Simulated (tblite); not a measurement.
Compound: C5H3F5.
Bonds: F1–C2, C2–F3, C2–F4, C2–C5, C5–F6, C5–F7, C5–C8, C8–C9, C9–C10 (double), C8–C10. Hydrogens: H11 on C8; H12 on C9; H13 on C10.

Computed with GFN2-xTB (tblite), gas phase: nudged elastic band of 9 images (0 to 8), spring 0.2 eV/Å², climbing image at the end, force threshold 0.05 eV/Å. No saddle search or frequency run followed, so the top image need not be a first-order saddle, and its height can exceed the method's true barrier by a kcal/mol or more.

Path: rotation about C2–C5 (CF3 carbon, CF2 carbon), followed by the dihedral F3–C2–C5–C8. Start geometry (image 0):
```
atom  x, y, z in Å
F1     -1.185    1.476   -0.568
C2     -1.397    0.428    0.234
F3     -2.705    0.192    0.244
F4     -1.049    0.801    1.470
C5     -0.588   -0.808   -0.228
F6     -1.059   -1.163   -1.455
F7     -0.921   -1.839    0.595
C8      0.909   -0.603   -0.261
C9      1.578    0.346    0.690
C10     1.496    0.751   -0.540
H11     1.410   -1.508   -0.592
H12     1.855    0.468    1.706
H13     1.652    1.460   -1.313
```

The converged band, energies from image 0, some withheld:

```csv
image,dihedral (°),F3–C2 (Å),C2–C5 (Å),C5–C8 (Å),F3–C2–C5 (°),C2–C5–C8 (°),E (cm⁻¹)
0,180,1.329,1.548,1.511,112.0,114.6,0
1,-167,1.329,1.550,1.512,111.8,115.5,?
2,-153,1.330,1.555,1.513,111.5,117.0,642
3,-138,1.330,1.560,1.515,111.4,118.1,1108
4,-121,1.331,1.563,1.516,111.4,118.5,?
5,-106,1.331,1.561,1.515,111.2,118.3,?
6,-90,1.333,1.555,1.513,110.9,117.3,743
7,-75,1.335,1.550,1.511,110.6,115.8,245
8,-60,1.337,1.549,1.512,111.3,114.8,1
```

**Question.** Estimate the withheld energies, and name the highest image.

**Answer.** image 1: 188 cm⁻¹; image 4: 1332 cm⁻¹; image 5: 1183 cm⁻¹. The highest is image 4.

**Question.** Between which neighbours does the energy rise most, and fall most?

**Answer.** It rises most from image 2 to 3 (+466 cm⁻¹) and falls most from image 6 to 7 (-498 cm⁻¹).

**Question.** Give the height of the top above the start in other units, and in kT at 298.15 K.

**Answer.** 0.1651 eV = 3.81 kcal/mol = 15.9 kJ/mol = 1332 cm⁻¹, or 6.4 kT.

**Question.** What forces remain on the atoms at the highest image?

**Answer.** 
```
atom  x, y, z in Å  |  force x, y, z in eV/Å
F1     -2.202    0.967   -0.837   -0.010  -0.014  -0.005
C2     -1.477    0.465    0.160   -0.001   0.014   0.003
F3     -2.314    0.074    1.117   -0.001  -0.037  -0.015
F4     -0.777    1.488    0.667   -0.028   0.025   0.021
C5     -0.587   -0.719   -0.338    0.006   0.017  -0.001
F6     -0.932   -0.949   -1.635    0.005   0.006   0.002
F7     -0.992   -1.835    0.329   -0.016   0.041   0.022
C8      0.919   -0.587   -0.231    0.010  -0.013  -0.008
C9      1.604    0.197    0.848    0.004  -0.018  -0.028
C10     1.641    0.723   -0.337    0.001  -0.030   0.010
H11     1.371   -1.496   -0.620    0.015  -0.015  -0.010
H12     1.825    0.188    1.885    0.008   0.020  -0.006
H13     1.916    1.483   -1.024    0.006   0.004   0.016
```

The largest is 0.049 eV/Å, against the threshold of 0.05 eV/Å on the band's forces.

The cost below is that of the whole band run. On one thread of an Arm Neoverse V1, no GPU (shared host), this took 3.2 s wall and 0.18 GiB of memory at its peak.
